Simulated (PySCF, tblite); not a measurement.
Species: C4H7ClOSi.
Numbering: `[CH3:1][SiH2:2]/[CH:3]=[C:4](/[Cl:5])[CH:6]=[O:7]` (hydrogens: H8, H9, H10 on C1; H11, H12 on Si2; H13 on C3; H14 on C6)

Cartesian coordinates in Å at the GFN2-xTB level; atoms count from 1:
```
atom  x, y, z in Å
C1    -1.7555   -0.1338    1.0147
Si2   -0.7725    1.0208   -0.1282
C3     0.3171    0.0167   -1.3200
C4     1.4377   -0.5831   -0.9231
Cl5    2.4735   -1.4969   -1.9827
C6     1.8770   -0.4980    0.4628
O7     1.2359    0.0788    1.3079
H8    -1.1220   -0.6104    1.7539
H9    -2.5154    0.4321    1.5437
H10   -2.2595   -0.9113    0.4469
H11   -1.7414    1.6397   -1.0582
H12   -0.0301    2.0984    0.5177
H13    0.0211   -0.0615   -2.3548
H14    2.8335   -0.9919    0.6974
```

Method used: CAM-B3LYP/def2-SVPD in PySCF (dipole) on a GFN2-xTB geometry, gas phase.

Take the most abundant isotopes and a rigid rotor. The values belong to one conformer with, in the numbering `[CH3:1][SiH2:2]/[CH:3]=[C:4](/[Cl:5])[CH:6]=[O:7]`, C1–Si2–C3–C4 -75°, C3–C4–C6–O7 2°.

Question: Give the principal moments of inertia and the rotational constants in GHz.

Answer: Ia = 144.95, Ib = 509.16, Ic = 584.44 u·Å²; 505379 MHz·u·Å²/I gives 3487, 992.6 and 864.7 MHz, that is A = 3.4866, B = 0.9926, C = 0.8647 GHz.

Question: What kind of rotor is it?

Answer: A near-prolate asymmetric top: κ = (2 × 992.6 − 3487 − 864.7)/(3487 − 864.7) = -0.90.

Question: Is it planar, by Δ = Ic − Ia − Ib?

Answer: Not planar: Δ = Ic − Ia − Ib = -69.67 u·Å². For a rigid frame Δ = −2 Σ m c², so Σ m c² = 34.84 u·Å² lies off the ab plane: 10.24 from hydrogen and 24.60 from heavier atoms. The atom farthest from that plane is 1.96 Å away.

Question: Give the other two planar moments, Paa and Pbb, and the rms extents of the mass along the axes.

Answer: Paa = Σ m a² = (Ib + Ic − Ia)/2 = 474.33 and Pbb = Σ m b² = (Ia + Ic − Ib)/2 = 110.11 u·Å². With the mass M = 134.00 u, the rms extents √(P/M) along a, b and c are 1.88, 0.91, 0.51 Å.

Question: Where do the levels up to J = 3 lie, in K?

Answer: Above 0(0,0), as E/k:
J = 1: 1(0,1) 0.089, 1(1,1) 0.209, 1(1,0) 0.215
J = 2: 2(0,2) 0.267, 2(1,2) 0.381, 2(1,1) 0.399, 2(2,1) 0.758, 2(2,0) 0.759
J = 3: 3(0,3) 0.534, 3(1,3) 0.639, 3(1,2) 0.676, 3(2,2) 1.026, 3(2,1) 1.027, 3(3,1) 1.640, 3(3,0) 1.640
The levels of one J sum to (2J + 1)J(J + 1)(A + B + C)/3.

Question: Which lines would a microwave search look for?

Answer: The dipole components are |μa| = 0.56 D, |μb| = 0.44 D, |μc| = 0.51 D. Intensities carry the squares of the components, which stand as 1.00 : 0.59 : 0.83 (a : b : c). Some lines, for components of 0.1 D or more:

```csv
type,branch,"J(Ka,Kc)",MHz,lower level (cm⁻¹)
a,Q,"3(1,2) ← 3(1,3)",767,0.444
b,R,"2(0,2) ← 1(1,1)",1216,0.145
c,Q,"2(1,2) ← 2(0,2)",2371,0.186
c,Q,"1(1,1) ← 1(0,1)",2494,0.062
b,Q,"2(1,1) ← 2(0,2)",2755,0.186
a,R,"2(1,2) ← 1(1,1)",3587,0.145
a,R,"2(1,1) ← 1(1,0)",3842,0.149
a,R,"3(1,3) ← 2(1,2)",5377,0.265
a,R,"3(2,2) ← 2(2,1)",5572,0.527
a,R,"3(1,2) ← 2(1,1)",5761,0.278
c,R,"2(1,1) ← 1(0,1)",6464,0.062
b,Q,"2(2,1) ← 2(1,2)",7866,0.265
b,Q,"3(2,2) ← 3(1,3)",8060,0.444
c,R,"3(1,2) ← 2(0,2)",8515,0.186
b,R,"2(2,1) ← 1(1,0)",11325,0.149
c,R,"3(2,1) ← 2(1,1)",13078,0.278
b,R,"3(2,1) ← 2(1,2)",13461,0.265
```

Question: Estimate the classical rotational partition function at 25 K, 50 K and 298.15 K.

Answer: Point group C1, symmetry number σ = 1; q = (√π/σ)·√((kT/h)³/(ABC)), k/h = 20836.6 MHz/K: 12200 at 25 K, 34500 at 50 K, 502000 at 298.15 K.

Its GFN2-xTB frequencies are all real (lowest 77 cm⁻¹). Zero-point vibration and centrifugal distortion are left out. A rigid rotor knows nothing of internal rotation, which can split or shift real lines. Quadrupole hyperfine structure (35Cl) is left out.

Wall-clock times with 14 atoms in the input: TDDFT CAM-B3LYP/def2-SVPD in PySCF, 84 s, on one thread of Arm Neoverse N1. The times give a sense of scale. The hosts were shared, so the times are rough.
